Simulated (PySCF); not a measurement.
Structure problem from calculated spectra and properties.

Formula: C6H18AlNSi.

- Dipole: 4.57 D [HF/pcSseg-1]
- 13C NMR: chemical shifts (computed TMS as zero) by class: 58.3 (1 C), 41.0 (1 C), 33.3 (1 C), 27.5 (1 C), 2.3 (1 C), -3.4 (1 C) ppm [GIAO HF/pcSseg-1]
- NMR, other nuclei: isotropic shieldings of nuclei other than C and H, by class: 238 (1 N), 434 (1 Al), 450 (1 Si) ppm [GIAO HF/pcSseg-1]
- 1H NMR: chemical shifts (computed TMS as zero) by class: 3.73 (1 H), 3.69 (3 H), 3.67 (1 H), 2.29 (3 H), 2.01 (3 H), 1.90 (1 H), 1.59 (1 H), 0.97 (1 H), 0.58 (1 H), 0.25 (1 H), -0.07 (1 H), -0.13 (1 H) ppm [GIAO HF/pcSseg-1]
- Rotational structure: rotational constants A, B, C: 1.766, 0.738, 0.613 GHz [PBE0-D3(BJ)/def2-SVP]

The electronic properties come from PySCF, for the isolated species, density fitting. Levels stand in brackets. One conformer (not necessarily the lowest) at the PBE0-D3(BJ)/def2-SVP geometry, without solvent, vibrations or thermal averaging. NMR classes are plain means over equivalent atoms (diastereotopic ones count apart unless rotation or inversion swaps them), as if these changed places fast.

**Question.** What is the compound? Reason from the data.

**Answer.** Numbering: `[CH3:1][N+:2]1([CH3:3])[AlH2-:4][CH2:5][CH2:6][C@H:7]1[CH2:8][SiH3:9]`. 6 carbons fall into 6 classes; from least to most shielded: ring sp3 carbon bound to nitrogen [C7] (58.3 ppm), N-methyl carbon [C1] (41.0 ppm), N-methyl carbon [C3] (33.3 ppm), ring CH2 carbon [C6] (27.5 ppm), chain sp3 carbon bound to silicon [C8] (2.3 ppm), ring CH2 carbon [C5] (-3.4 ppm). Hydrogen classes from least to most shielded: 1 H on an aluminium bonded to C, N and 2 H, Al4 (3.73 ppm), 3 H on an SiH3 silicon, Si9 (3.69 ppm), 1 H on an aluminium bonded to C, N and 2 H, Al4 (3.67 ppm), 3 H on an N-methyl carbon, C1 (2.29 ppm), 3 H on an N-methyl carbon, C3 (2.01 ppm, a mean of values up to 0.5 ppm apart in this geometry), 1 H on an sp3 carbon bound to nitrogen, C7 (1.90 ppm), 1 H on a ring CH2 carbon, C6 (1.59 ppm), 1 H on a ring CH2 carbon, C6 (0.97 ppm), 1 H on an sp3 carbon bound to silicon, C8 (0.58 ppm), 1 H on an sp3 carbon bound to silicon, C8 (0.25 ppm), 1 H on a ring CH2 carbon, C5 (-0.07 ppm), 1 H on a ring CH2 carbon, C5 (-0.13 ppm). The other shieldings belong to: 238 ppm, nitrogen bonded to Al and 3 C [N2]; 434 ppm, aluminium bonded to C, N and 2 H [Al4]; 450 ppm, SiH3 silicon [Si9]. The optimised geometry has point group C1 and is an asymmetric top. Structure: `C([C@@H]1C[CH2][AlH2-][N+]1(C)C)[SiH3]`. The assignments are read from this structure; whether some other isomer fits the data as well wasn't checked. The mirror image fits equally.

Wall time of the runs with 27 atoms in the input: HF/pcSseg-1 NMR shielding, 23 s; PBE0-D3(BJ)/def2-SVP geometry optimisation, 2.8 min. They ran on one thread of AMD EPYC 9R45. The times give a sense of scale, and aren't a controlled comparison. The hosts were shared, so the times are rough.
